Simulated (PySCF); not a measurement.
1,2,4-triazole (C₂H₃N₃), SMILES c1nc[nH]n1. Heavy atoms are numbered as in [cH:1]1[n:2][cH:3][nH:4][n:5]1. Hydrogens are named by the atom that carries them.

Coordinates come from a TPSSh-D3(BJ)/def2-SVP optimisation.

The numbers are results of PySCF with PBE/def2-TZVP, not measurements.

Atomic charges (e), one atom of each kind:

```json
[
 {"atom": "C1 (CH)", "IAO": "0.03", "meta-Löwdin": "0.03", "Mulliken": "-0.01"},
 {"atom": "N2", "IAO": "-0.33", "meta-Löwdin": "-0.29", "Mulliken": "-0.24"},
 {"atom": "C3 (CH)", "IAO": "0.02", "meta-Löwdin": "0.02", "Mulliken": "0.00"},
 {"atom": "N4 (NH)", "IAO": "-0.12", "meta-Löwdin": "-0.07", "Mulliken": "-0.07"},
 {"atom": "N5", "IAO": "-0.25", "meta-Löwdin": "-0.24", "Mulliken": "-0.18"},
 {"atom": "H on C1", "IAO": "0.17", "meta-Löwdin": "0.14", "Mulliken": "0.12"},
 {"atom": "H on C3", "IAO": "0.17", "meta-Löwdin": "0.14", "Mulliken": "0.14"},
 {"atom": "H on N4", "IAO": "0.30", "meta-Löwdin": "0.27", "Mulliken": "0.24"}
]
```

Computed Mayer and Wiberg (Löwdin basis) orders of the bonds:
```tsv
bond	Mayer	Wiberg
C1–N2	1.40	1.69
N2–C3	1.61	1.90
C3–N4	1.30	1.63
C1–N5	1.65	1.95
N4–N5	1.17	1.53
```
